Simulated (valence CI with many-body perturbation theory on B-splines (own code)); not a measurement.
**Forbidden lines of Bh4+**

Computed by configuration interaction combined with many-body perturbation theory (CI+MBPT): three valence electrons over a frozen Dirac-Fock core [Rn] 5f14, a basis of 9 s, 9 p, 10 d, 8 f, 5 g, 3 h, 1 i functions for each j, with the one-electron correlation potential Σ1, the two-electron term Σ2, the three-electron term Σ3, Breit, model QED; selected CI, second order for the rest, scaled by the run's own slope (own B-spline code, finite nucleus).

No measured levels were compared; by estimate terms of the open shell hold to 2 to 4 % of their energy, and close levels can change places; different configurations can be misplaced against each other by 1,000 to 8,000 cm⁻¹. Core correlation moves these levels by up to 17000 cm⁻¹, and in measured spectra 5 to 20 % of such shifts remained as error; rates that hang on mixing are uncertain with them.

Lines 51 to 100 of 120 in falling wavelength, among levels below 145030 cm⁻¹, chosen from the decays that carry over 1 % of a level's rate. Wavelengths and rates use the calculated energies, so an error of 2000 cm⁻¹ moves a line at 582.6 nm by 12 % and its rate by three times that or more. Electric multipoles are in the length gauge, E1 and E2 with the static RPA response of the core. S is in atomic units (e²a₀⁴ for E2 and M2, e²a₀⁶ for E3), for M1 in squared Bohr magnetons. Weak lines are less certain than strong ones. Lines between different terms over intervals too small for the method are left out, as are lines whose strength nearly cancels. Where a level lies close to another of its J and parity, the split of strength between their lines is uncertain.

Levels are named by their leading jj configuration (3d3/2^4 stands for four electrons in 3d with j = 3/2), which in mixed levels can hold well under half, so a name can repeat and another be missing. Letters in brackets count levels of one name in rising energy.

```
λ vac (nm)                       Upper                      Lower  Type   A (s⁻¹)  S (a.u.)
     582.6          (6d3/2^2 7s) J=1/2         (6d3/2^2 7s) J=3/2    M1  7.81e-01  1.14e-02
     582.6          (6d3/2^2 7s) J=1/2         (6d3/2^2 7s) J=3/2    E2  5.08e-01  6.09e+00
     577.0  (6d3/2 6d5/2 7s) J=5/2 [b]  (6d3/2^2 6d5/2) J=5/2 [b]    M1  9.11e-01  3.89e-02
     569.7       (6d3/2 6d5/2^2) J=5/2         (6d3/2^2 7s) J=3/2    M1  3.09e+00  1.27e-01
     555.8             (6d5/2^3) J=9/2      (6d3/2 6d5/2^2) J=9/2    M1  5.00e+01  3.18e+00
     546.0       (6d3/2^2 6d5/2) J=1/2            (6d3/2^3) J=3/2    M1  1.52e+01  1.84e-01
     546.0       (6d3/2^2 6d5/2) J=1/2            (6d3/2^3) J=3/2    E2  8.09e-01  7.01e+00
     541.8   (6d3/2 6d5/2^2) J=7/2 [a]  (6d3/2^2 6d5/2) J=5/2 [a]    M1  9.81e+01  4.63e+00
     531.9       (6d3/2 6d5/2^2) J=3/2      (6d3/2^2 6d5/2) J=3/2    M1  7.56e+01  1.69e+00
     530.8   (6d3/2 6d5/2^2) J=7/2 [b]         (6d3/2^2 7s) J=5/2    M1  2.88e+00  1.28e-01
     510.5   (6d3/2^2 6d5/2) J=5/2 [b]  (6d3/2^2 6d5/2) J=5/2 [a]    M1  3.58e+00  1.06e-01
     497.7  (6d3/2 6d5/2 7s) J=3/2 [a]         (6d3/2^2 7s) J=5/2    M1  5.94e+00  1.09e-01
     489.5  (6d3/2 6d5/2 7s) J=7/2 [a]      (6d3/2^2 6d5/2) J=7/2    M1  2.26e+00  7.86e-02
     483.9      (6d3/2 6d5/2^2) J=11/2      (6d3/2^2 6d5/2) J=9/2    M1  3.32e+01  1.67e+00
     482.8             (6d5/2^3) J=9/2  (6d3/2 6d5/2^2) J=7/2 [a]    M1  6.05e+01  2.52e+00
     468.4  (6d3/2 6d5/2 7s) J=5/2 [a]      (6d3/2^2 6d5/2) J=7/2    M1  9.47e+00  2.16e-01
     466.1          (6d3/2^2 7s) J=1/2      (6d3/2^2 6d5/2) J=1/2    M1  2.16e+01  1.62e-01
     448.4       (6d3/2 6d5/2^2) J=5/2      (6d3/2^2 6d5/2) J=7/2    M1  3.77e+00  7.56e-02
     448.4       (6d3/2 6d5/2^2) J=5/2      (6d3/2^2 6d5/2) J=7/2    E2  1.05e+00  1.02e+01
     442.4          (6d3/2^2 7s) J=3/2            (6d3/2^3) J=3/2    M1  3.91e+00  5.02e-02
     442.4          (6d3/2^2 7s) J=3/2            (6d3/2^3) J=3/2    E2  1.86e+00  1.12e+01
     441.5       (6d3/2 6d5/2^2) J=3/2  (6d3/2^2 6d5/2) J=5/2 [a]    M1  3.99e+01  5.09e-01
     429.3  (6d3/2 6d5/2 7s) J=5/2 [a]      (6d3/2^2 6d5/2) J=3/2    M1  2.04e+00  3.60e-02
     424.5  (6d3/2 6d5/2 7s) J=3/2 [b]         (6d3/2^2 7s) J=5/2    E2  1.25e+00  6.13e+00
     419.4   (6d3/2 6d5/2^2) J=7/2 [b]      (6d3/2^2 6d5/2) J=9/2    M1  1.27e+01  2.77e-01
     419.4   (6d3/2 6d5/2^2) J=7/2 [b]      (6d3/2^2 6d5/2) J=9/2    E2  1.61e+00  1.50e+01
     419.2          (6d3/2^2 7s) J=1/2      (6d3/2^2 6d5/2) J=3/2    E2  6.76e-01  1.56e+00
     412.5       (6d3/2 6d5/2^2) J=5/2      (6d3/2^2 6d5/2) J=3/2    M1  4.12e+01  6.42e-01
     411.9  (6d3/2 6d5/2 7s) J=5/2 [b]         (6d3/2^2 7s) J=5/2    M1  2.30e+01  3.57e-01
     404.8          (6d3/2^2 7s) J=5/2            (6d3/2^3) J=3/2    E2  3.29e+00  1.92e+01
     404.8          (6d3/2^2 7s) J=5/2            (6d3/2^3) J=3/2    M1  2.11e-01  3.12e-03
     389.8  (6d3/2 6d5/2 7s) J=3/2 [b]         (6d3/2^2 7s) J=3/2    M1  9.68e+00  8.50e-02
     389.3   (6d3/2 6d5/2^2) J=7/2 [b]      (6d3/2^2 6d5/2) J=7/2    M1  4.20e+00  7.35e-02
     389.3   (6d3/2 6d5/2^2) J=7/2 [b]      (6d3/2^2 6d5/2) J=7/2    E2  1.31e+00  8.40e+00
     386.2      (6d3/2 6d5/2 7s) J=9/2      (6d3/2^2 6d5/2) J=9/2    E2  2.79e+00  2.14e+01
     381.4  (6d3/2 6d5/2 7s) J=7/2 [a]  (6d3/2^2 6d5/2) J=5/2 [a]    E2  3.37e+00  1.94e+01
     379.1  (6d3/2 6d5/2 7s) J=5/2 [b]         (6d3/2^2 7s) J=3/2    M1  4.83e+00  5.86e-02
     377.6  (6d3/2 6d5/2 7s) J=3/2 [a]      (6d3/2^2 6d5/2) J=1/2    M1  2.29e+00  1.82e-02
     368.4  (6d3/2 6d5/2 7s) J=5/2 [a]  (6d3/2^2 6d5/2) J=5/2 [a]    M1  1.83e+00  2.03e-02
     360.9          (6d3/2^2 7s) J=1/2  (6d3/2^2 6d5/2) J=5/2 [a]    E2  4.72e+00  5.17e+00
     360.5      (6d3/2 6d5/2 7s) J=9/2      (6d3/2^2 6d5/2) J=7/2    E2  1.50e+00  8.18e+00
     360.5      (6d3/2 6d5/2 7s) J=9/2      (6d3/2^2 6d5/2) J=7/2    M1  1.09e+00  1.89e-02
     356.0       (6d3/2 6d5/2^2) J=5/2  (6d3/2^2 6d5/2) J=5/2 [a]    M1  5.38e+00  5.40e-02
     346.2  (6d3/2 6d5/2 7s) J=3/2 [a]      (6d3/2^2 6d5/2) J=3/2    E2  1.64e+00  2.92e+00
     346.2  (6d3/2 6d5/2 7s) J=3/2 [a]      (6d3/2^2 6d5/2) J=3/2    M1  1.16e+00  7.11e-03
     341.5  (6d3/2 6d5/2 7s) J=5/2 [b]      (6d3/2^2 6d5/2) J=9/2    E2  4.26e+00  1.06e+01
     328.9  (6d3/2 6d5/2 7s) J=3/2 [b]      (6d3/2^2 6d5/2) J=7/2    E2  8.82e+00  1.21e+01
     326.1  (6d3/2 6d5/2 7s) J=5/2 [b]      (6d3/2^2 6d5/2) J=1/2    E2  1.25e+00  2.47e+00
     321.3  (6d3/2 6d5/2 7s) J=5/2 [b]      (6d3/2^2 6d5/2) J=7/2    M1  2.37e+01  1.75e-01
     321.3  (6d3/2 6d5/2 7s) J=5/2 [b]      (6d3/2^2 6d5/2) J=7/2    E2  9.81e-01  1.80e+00
```

Time and hardware: the run behind this took 3.7 min of wall time on one thread of Intel Xeon at 2.3 GHz. The host was shared with other jobs.
